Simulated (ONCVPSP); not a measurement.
Th (Z = 90): ONCV pseudisation with PBE, scalar-relativistic reference atom.

Th (Z = 90), optimised norm-conserving Vanderbilt (ONCV), made with ONCVPSP 4.0.1 (PBE, scalar-relativistic). Core [Xe] 4f14 5d10 6s2, reference 6p6 6d2 7s2. Waves: 7s: rc 3.65 bohr, ncon 4, nbas 8, qcut 1.5 1/bohr, 3 projectors, debl 0.9 Ha; 6p: rc 3.20 bohr, ncon 4, nbas 8, qcut 5.1 1/bohr, 2 projectors, debl 1.9 Ha; 6d: rc 4.00 bohr, ncon 4, nbas 8, qcut 4.6 1/bohr, 1 projector; f scattering state at 0.19 Ha: rc 3.50 bohr, ncon 4, nbas 9, qcut 3.5 1/bohr, 2 projectors, debl 2.8 Ha. Local part: polynomial inside 2.25 bohr (lpopt 5, dvloc0 2 Ha). Core correction: Teter function, fcfact 1.5, rcfact 1.15.

In the f channel the program set the typed energies aside and used -0.140, 2.660 Ha.

What the tests gave:

```json
{"Cutoffs needed": "4.7 Ha and 11 Ha (the cutoffs (Ha) at which the residual kinetic energy of the hardest occupied pseudo-wave falls to 1 and 0.1 mHa per electron) The cutoffs count occupied waves only; projector 2 of the f channel, the hardest unoccupied one, needs 37 Ha at the loose tolerance.", "Ghost test": "no bound ghost flagged; GHOST(+) flagged for s at 35.4 eV", "Largest excitation error": "+31 meV (all-electron minus pseudo) for 6p6 6d1 7s0, out of 4 test configurations", "rms error of d²Exc/dni dnj": "2.61 mHa without and 1.76 mHa with the model core"}
```

Generation and tests took about 5.5 s on one core of a shared server CPU.
